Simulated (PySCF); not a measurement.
NICS in isomers of C3H6N2O2Si.

NICS is the negative of the GIAO shielding at a point without a nucleus: at the ring centre (0) and 1 Å above and below it (1); zz is the component along the ring normal. Level: GIAO PBE0/pcSseg-1 (PySCF, non-relativistic, gas phase) on the GFN2-xTB geometries, one conformer each. Atom numbers follow the mapped SMILES.

Task: Order these rings by mean NICS(1)zz, lowest (most negative) first (ppm).
A. ring C4–N5–C6–O7–N8 in `[CH3:1][SiH2:2][O:3][c:4]1[n:5][cH:6][o:7][n:8]1`
B. ring C4–N5–C6–N7–O8 in `[CH3:1][SiH2:2][O:3][c:4]1[n:5][cH:6][n:7][o:8]1`
C. ring C4–N5–C6–N7–O8 in `[SiH3:1][O:2][CH2:3][c:4]1[n:5][cH:6][n:7][o:8]1`
D. ring C4–C5–N6–C7–O8 in `[NH2:1][SiH2:2][O:3][c:4]1[cH:5][n:6][cH:7][o:8]1`

Result: C (-28.7), A (-25.2), D (-23.7), B (-22.6).

| SMILES | ring | NICS(0) | NICS(1) | NICS(1)zz | HOMA | rms pucker (Å) | ring atoms with four or more neighbours |
| --- | --- | --- | --- | --- | --- | --- | --- |
| [SiH3]OCc1ncno1 | 5-membered ring with 2 N and O; formal bonds all aromatic | -11.6 | -11.1 | -28.7 | 0.64 | 0.00 | 0 |
| C[SiH2]Oc1ncon1 | 5-membered ring with 2 N and O; formal bonds all aromatic | -11.4 | -10.0 | -25.2 | 0.66 | 0.00 | 0 |
| N[SiH2]Oc1cnco1 | 5-membered ring with N and O; formal bonds all aromatic | -11.0 | -9.1 | -23.7 | 0.41 | 0.00 | 0 |
| C[SiH2]Oc1ncno1 | 5-membered ring with 2 N and O; formal bonds all aromatic | -10.0 | -9.0 | -22.6 | 0.61 | 0.00 | 0 |

NICS(0) gives the same order. The isotropic NICS(1) gives the same order. Over the 4 rings with a HOMA value its correlation coefficient with NICS(1)zz is -0.41. HOMA uses Krygowski's 1993 parameters. NICS(1) and NICS(1)zz are means over the two faces.

Timing: 4 timed runs behind this (PBE0/pcSseg-1 NMR shielding; inputs of 14 atoms) took 41 s to 1.8 min of wall time each, on one thread of Arm Neoverse N1 or Intel Xeon at 2.5 GHz. The hosts were shared, so the times are rough.
